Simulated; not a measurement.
Re4+, 71 electrons, occupied as [Kr] 4d10 4f14 5s1.75 5p6 5d3 5f0.25 (fractional occupations, a model configuration). All-electron calculation, Dirac Kohn-Sham, AM05, spin-unpolarised, spherical densities, finite nucleus; open shells are shared between the two j in proportion to 2j + 1; Fermi nuclear charge, rms radius 5.3698 fm. Program: a radial shooting solver on a logarithmic mesh with Libxc functionals.

Normalised radial functions P(r) = r R(r) (large component), r in bohr:

r	4f5/2	5d3/2	5f5/2
0.00144	0.0000	0.0000	0.0000
0.001967	0.0000	0.0001	0.0000
0.002666	0.0000	0.0001	0.0000
0.003642	0.0000	0.0003	0.0000
0.004936	0.0000	0.0006	0.0000
0.006744	0.0000	0.0014	0.0000
0.00914	0.0001	0.0029	0.0000
0.01249	0.0002	0.0063	0.0000
0.01692	0.0007	0.0131	0.0001
0.02293	0.0020	0.0266	0.0003
0.03133	0.0059	0.0527	0.0009
0.04246	0.0159	0.0963	0.0024
0.05801	0.0421	0.1625	0.0063
0.07862	0.1009	0.2370	0.0150
0.1074	0.2255	0.2829	0.0335
0.1456	0.4408	0.2300	0.0652
0.1989	0.7613	0.0252	0.1114
0.2695	1.1003	-0.2592	0.1575
0.3682	1.3232	-0.4246	0.1790
0.499	1.2928	-0.2651	0.1496
0.6817	1.0237	0.1928	0.0601
0.9239	0.6614	0.6652	-0.0757
1.262	0.3324	0.8947	-0.2483
1.711	0.1275	0.7822	-0.4239
2.337	0.0322	0.4636	-0.5601
3.167	0.0050	0.1808	-0.5749
4.327	0.0003	0.0387	-0.4255
5.864	0.0000	0.0040	-0.2015
8.012	0.0000	0.0001	-0.0486
10.86	0.0000	0.0000	-0.0051

4f5/2: eigenvalue -91.243 eV, 0 radial nodes, <r> = 0.573 bohr, 90 % of the charge inside 0.940 bohr. 5d3/2: eigenvalue -48.269 eV, 2 radial nodes at r = 0.205, 0.606 bohr, <r> = 1.55 bohr, 90 % of the charge inside 2.32 bohr. 5f5/2: eigenvalue -18.168 eV, 1 radial node at r = 0.789 bohr, <r> = 3.27 bohr, 90 % of the charge inside 4.91 bohr.

Time and hardware: the run behind this needed 0.2 s on one thread (processor not recorded).
